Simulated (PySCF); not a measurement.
NICS in isomers of C4H7N3S.

NICS = −σ at a ghost point: NICS(0) at the centroid of the ring atoms, NICS(1) 1 Å to either side along the normal of their mean plane, zz for the tensor component along that normal. Level: GIAO PBE0/pcSseg-1 (PySCF, non-relativistic, gas phase) on the GFN2-xTB geometries, one conformer each. Atom numbers follow the mapped SMILES.

Problem. Order these rings by mean NICS(1)zz, lowest (most negative) first (ppm).
A. ring C3–C4–N5–N6–N7 in `[CH3:1][S:2][c:3]1[cH:4][n:5][n:6][n:7]1[CH3:8]`
B. ring C3–N4–N5–C6–N7 in `[CH3:1][S:2][c:3]1[n:4][n:5][cH:6][n:7]1[CH3:8]`
C. ring C4–C5–N6–N7–S8 in `[CH3:1][N:2]([CH3:3])[c:4]1[cH:5][n:6][n:7][s:8]1`

Solution. A (-31.4), B (-28.2), C (-25.7).

| SMILES | ring | NICS(0) | NICS(1) | NICS(1)zz | HOMA | rms pucker (Å) | ring atoms with four or more neighbours |
| --- | --- | --- | --- | --- | --- | --- | --- |
| CSc1cnnn1C | 5-membered ring with 3 N; formal bonds all aromatic | -12.6 | -12.8 | -31.4 | 0.95 | 0.00 | 0 |
| CSc1nncn1C | 5-membered ring with 3 N; formal bonds all aromatic | -10.9 | -10.9 | -28.2 | 0.90 | 0.00 | 0 |
| CN(C)c1cnns1 | 5-membered ring with 2 N and S; formal bonds all aromatic | -10.7 | -11.3 | -25.7 | – | 0.00 | 0 |

NICS(0) gives the same order. The isotropic NICS(1) gives another order. HOMA uses Krygowski's 1993 parameters; it is left out where a ring has a four-coordinate atom, a triple bond, no multiple bond or a kind of bond without parameters. NICS(1) and NICS(1)zz are means over the two faces.

Timing: 3 timed runs behind this (PBE0/pcSseg-1 NMR shielding; inputs of 15 atoms) needed 65 to 75 s of wall time each, on one thread (processor not recorded).
